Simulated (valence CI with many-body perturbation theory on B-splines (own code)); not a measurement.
**Energy levels of Bk⁹¹⁺**

Calculated by relativistic CI+MBPT: four valence electrons over a frozen Dirac-Fock core [He], a basis of 11 s, 11 p, 10 d, 8 f, 5 g, 2 h functions for each j, with the one-electron correlation potential Σ1 (screened to all orders), the two-electron term Σ2, the three-electron term Σ3, Breit, model QED; selected single and double excitations, second order for the rest, scaled by the run's own slope (own B-spline code, finite nucleus).

No measured spectrum was set against this ion. As an estimate, large intervals hold to a few tenths of a per cent, small ones and those within an open d or f shell to about a per cent. Among the levels kept, up to 990 cm⁻¹ of a level comes from second order outside the variational space, and about a tenth of that is noise between levels of different J, which matters for small intervals.

Levels 91 to 135 of 160, with energies above the lowest level, (2s^2 2p1/2^2) J=0. "Leading %" is the weight of the configuration and term that name the level; weights of strongly mixed levels are sums over their largest components and can fall short. In the jj column 3d3/2^4 stands for four electrons in 3d with j = 3/2. Lifetimes count E1, E2, E3, M1 and M2 decay at the calculated energies, and are blank where another channel may lead or the interval is too uncertain; long ones can be off by a factor of two.

| No. | Configuration | Term | J | E (Ry) | Leading % | Lifetime | Leading jj | Second component |
| --- | --- | --- | --- | --- | --- | --- | --- | --- |
| 91 | 2s2p²3d | ⁵D | 0 | 2042.3 | 81 | 2.31 fs | 2s 2p1/2 2p3/2 3d3/2 (100 %) | 17 % 2s2p²3d ³P |
| 92 | 2s2p²4p | ³P° | 1 | 2042.4 | 33 | 861 as | 2s 2p1/2^2 4p1/2 (98 %) | 19 % 2s2p²4p ⁵D° |
| 93 | 2s²2p3d | ³F° | 4 | 2043.3 | 98 | 201 fs | 2s^2 2p3/2 3d5/2 (98 %) |  |
| 94 | 2s²2p3d | ¹D° | 2 | 2044.3 | 40 | 313 as | 2s^2 2p3/2 3d5/2 (88 %) | 38 % 2s²2p3d ³P° |
| 95 | 2s2p²3d | ³G | 4 | 2044.6 | 34 | 3.95 fs | 2s 2p1/2 2p3/2 3d3/2 (100 %) | 23 % 2s2p²3d ¹G |
| 96 | 2s2p²3p | ³D° | 3 | 2044.8 | 31 | 426 as | 2s 2p1/2 2p3/2 3p3/2 (77 %) | 25 % 2s2p²3p ³F° |
| 97 | 2s2p²3p | ³D° | 2 | 2045.2 | 34 | 916 as | 2s 2p1/2 2p3/2 3p3/2 (96 %) | 29 % 2s2p²3p ³P° |
| 98 | 2s2p²3d | ³D | 3 | 2045.3 | 34 | 178 as | 2s 2p1/2 2p3/2 3d3/2 (100 %) | 28 % 2s2p²3d ³F |
| 99 | 2s2p²3d | ³D | 2 | 2046.1 | 35 | 157 as | 2s 2p1/2 2p3/2 3d3/2 (100 %) | 17 % 2s2p²3d ⁵P |
| 100 | 2s²2p3d | ³D° | 3 | 2046.4 | 53 | 164 as | 2s^2 2p3/2 3d5/2 (76 %) | 22 % 2s²2p3d ¹F° |
| 101 | 2s²2p3d | ¹P° | 1 | 2046.8 | 32 | 332 as | 2s^2 2p3/2 3d5/2 (53 %) | 15 % 2s²2p3d ³P° |
| 102 | 2s2p²3p | ³P° | 0 | 2047.0 | 78 | 4.12 fs | 2s 2p1/2 2p3/2 3p3/2 (99 %) | 20 % 2s2p²3p ¹S° |
| 103 | 2s2p²3d | ³P | 1 | 2047.2 | 34 | 151 as | 2s 2p1/2 2p3/2 3d3/2 (100 %) | 28 % 2s2p²3d ⁵P |
| 104 | 2s2p²3p | ¹D° | 2 | 2047.2 | 41 | 1.10 fs | 2s 2p1/2 2p3/2 3p3/2 (94 %) | 18 % 2s2p²3p ³D° |
| 105 | 2s2p²3p | ³P° | 1 | 2047.5 | 28 | 832 as | 2s 2p1/2 2p3/2 3p3/2 (90 %) | 28 % 2s2p²3p ³S° |
| 106 | 2s²2p3d | ¹P° | 1 | 2048.6 | 22 | 474 as | 2s 2p1/2 2p3/2 3p3/2 (63 %) | 16 % 2s2p²3p ¹P° |
| 107 | 2s2p²3d | ³F | 2 | 2052.7 | 67 | 1.02 fs | 2s 2p1/2 2p3/2 3d3/2 (99 %) | 8 % 2s2p²3d ³P |
| 108 | 2s2p²3d | ³G | 3 | 2052.7 | 48 | 1.81 fs | 2s 2p1/2 2p3/2 3d3/2 (99 %) | 25 % 2s2p²3d ¹F |
| 109 | 2s2p²3d | ³D | 1 | 2053.6 | 36 | 474 as | 2s 2p1/2 2p3/2 3d3/2 (99 %) | 23 % 2s2p²3d ¹P |
| 110 | 2s2p²3d | ³F | 2 | 2054.8 | 30 | 149 as | 2s 2p1/2 2p3/2 3d3/2 (98 %) | 20 % 2s2p²3d ¹D |
| 111 | 2s2p²3d | ³D | 1 | 2055.0 | 49 | 158 as | 2s 2p1/2 2p3/2 3d3/2 (98 %) | 20 % 2s2p²3d ³P |
| 112 | 2s2p²3d | ³P | 0 | 2056.0 | 77 | 128 as | 2s 2p1/2 2p3/2 3d3/2 (100 %) | 22 % 2s2p²3d ¹S |
| 113 | 2s²2p4p | ³P | 1 | 2056.7 | 49 | 3.50 fs | 2s^2 2p1/2 4p3/2 (98 %) | 29 % 2s²2p4p ³S |
| 114 | 2s²2p4p | ³D | 2 | 2056.8 | 50 | 5.43 fs | 2s^2 2p1/2 4p3/2 (99 %) | 33 % 2s²2p4p ¹D |
| 115 | 2s²2p4d | ³F° | 2 | 2059.3 | 75 | 1.48 fs | 2s^2 2p1/2 4d3/2 (100 %) | 20 % 2s²2p4d ¹D° |
| 116 | 2s²2p4d | ³D° | 1 | 2060.2 | 50 | 331 as | 2s^2 2p1/2 4d3/2 (100 %) | 33 % 2s²2p4d ¹P° |
| 117 | 2s2p²3d | ⁵D | 4 | 2066.5 | 44 | 9.29 fs | 2s 2p1/2 2p3/2 3d5/2 (100 %) | 37 % 2s2p²3d ⁵F |
| 118 | 2s2p²3d | ³P | 2 | 2069.1 | 28 | 248 as | 2s 2p1/2 2p3/2 3d5/2 (100 %) | 22 % 2s2p²3d ³F |
| 119 | 2s2p²3d | ³F | 3 | 2069.4 | 38 | 156 as | 2s 2p1/2 2p3/2 3d5/2 (99 %) | 34 % 2s2p²3d ⁵P |
| 120 | 2s2p²3d | ³G | 5 | 2069.6 | 65 | 688 fs | 2s 2p1/2 2p3/2 3d5/2 (100 %) | 35 % 2s2p²3d ⁵F |
| 121 | 2s²2p4d | ³P° | 2 | 2071.0 | 48 | 481 as | 2s^2 2p1/2 4d5/2 (100 %) | 36 % 2s²2p4d ³D° |
| 122 | 2s²2p4d | ³F° | 3 | 2071.1 | 45 | 462 as | 2s^2 2p1/2 4d5/2 (100 %) | 33 % 2s²2p4d ¹F° |
| 123 | 2s2p²3d | ³D | 1 | 2071.3 | 42 | 221 as | 2s 2p1/2 2p3/2 3d5/2 (98 %) | 22 % 2s2p²3d ³P |
| 124 | 2s2p²3d | ³D | 3 | 2072.1 | 55 | 221 as | 2s 2p1/2 2p3/2 3d5/2 (97 %) | 20 % 2s2p²3d ¹F |
| 125 | 2s2p²3d | ³F | 4 | 2072.3 | 60 | 166 as | 2s 2p1/2 2p3/2 3d5/2 (100 %) | 19 % 2s2p²3d ¹G |
| 126 | 2s²2p4f | ³G | 3 | 2072.5 | 71 | 832 as | 2s^2 2p1/2 4f5/2 (97 %) | 18 % 2s²2p4f ¹F |
| 127 | 2s²2p4f | ³F | 2 | 2072.6 | 44 | 797 as | 2s^2 2p1/2 4f5/2 (98 %) | 33 % 2s²2p4f ¹D |
| 128 | 2s2p²3d | ¹D | 2 | 2073.0 | 35 | 243 as | 2s 2p1/2 2p3/2 3d5/2 (98 %) | 22 % 2s2p²3d ³P |
| 129 | 2s2p²3d | ¹P | 1 | 2074.3 | 37 | 216 as | 2s 2p1/2 2p3/2 3d5/2 (94 %) | 35 % 2s2p²3d ³D |
| 130 | 2s2p²3d | ³P | 0 | 2075.2 | 54 | 196 as | 2s 2p1/2 2p3/2 3d5/2 (98 %) | 41 % 2s2p²3d ¹S |
| 131 | 2s²2p4f | ³D | 3 | 2076.3 | 34 | 1.36 fs | 2s^2 2p1/2 4f7/2 (62 %) | 18 % 2s²2p4f ³F |
| 132 | 2s²2p4f | ³G | 4 | 2076.5 | 31 | 1.27 fs | 2s^2 2p1/2 4f7/2 (74 %) | 24 % 2s²2p4f ¹G |
| 133 | 2p³3p | ³D | 3 | 2078.6 | 35 | 685 as | 2p1/2^2 2p3/2 3p3/2 (71 %) | 16 % 2p³3p ⁵P |
| 134 | 2p³3p | ³P | 1 | 2079.3 | 31 | 680 as | 2p1/2^2 2p3/2 3p3/2 (90 %) | 25 % 2p³3p ¹P |
| 135 | 2s2p²3d | ³F | 4 | 2080.5 | 29 | 486 as | 2s 2p1/2 2p3/2 3d5/2 (74 %) | 22 % 2s2p²3d ³G |

Time and hardware: the run behind this took 98 s on one thread of Arm Neoverse V1. The host was shared with other jobs, which can slow a run.
